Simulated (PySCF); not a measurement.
aziridine (C$_{2}$H$_{5}$N), singlet, at a GFN2-xTB geometry. Base run: DF-M062X/6-311++G** (PySCF).

Here is a job for PySCF.
```python
from pyscf import gto, scf, dft
import numpy

mol = gto.M(
    atom='''
C    -0.04252334   -0.38733500    0.73947652
N    -0.01011255    0.85146718   -0.00126732
C    -0.05037456   -0.38962699   -0.73777732
H     0.89670534    1.30833644   -0.00679566
H    -0.96703575   -0.57186181    1.26898429
H    -0.98045991   -0.57578070   -1.25685328
H     0.84619301   -0.72763722    1.25923727
H     0.83277259   -0.73155502   -1.26589656
''',
    basis='6-311++g**',
    verbose=4,
)
print('smallest overlap eigenvalue', numpy.linalg.eigvalsh(mol.intor('int1e_ovlp'))[0])

mf = dft.RKS(mol)
mf.xc = 'm062x'
mf = mf.density_fit(auxbasis='def2-universal-jkfit')
mf.kernel()
mf.analyze()
```

Variants of this job, named by their change:

```tsv
change	ΔE vs base (mEh)	basis functions	orbitals kept	dipole (D)	SCF cycles	outcome
base	0.000	101	101	1.78	9	converged
remove_linear_dep_ threshold = 1e-6	0.000	101	101	1.78	9	converged
remove_linear_dep_ threshold = 1e-3	-	101	-	-	50	not converged
remove_linear_dep_ threshold = 1e-2	-	101	-	-	50	not converged
uncontracted = on (with basis='unc-6-311++g**')	___	___	___	1.78	9	converged
cart = on	-0.894	104	104	1.78	9	converged
remove_linear_dep_ threshold = 1e-8	0.000	101	101	1.78	9	converged
remove_linear_dep_ threshold = 1e-5	0.000	101	101	1.78	9	converged
remove_linear_dep_ threshold = 1e-4	0.031	101	100	1.78	9	converged
```

**Question.** Complete the blanks.

**Answer.** 
- uncontracted = on (with basis='unc-6-311++g**'), ΔE vs base (mEh): -5.540
- uncontracted = on (with basis='unc-6-311++g**'), basis functions: 150
- uncontracted = on (with basis='unc-6-311++g**'), orbitals kept: 150
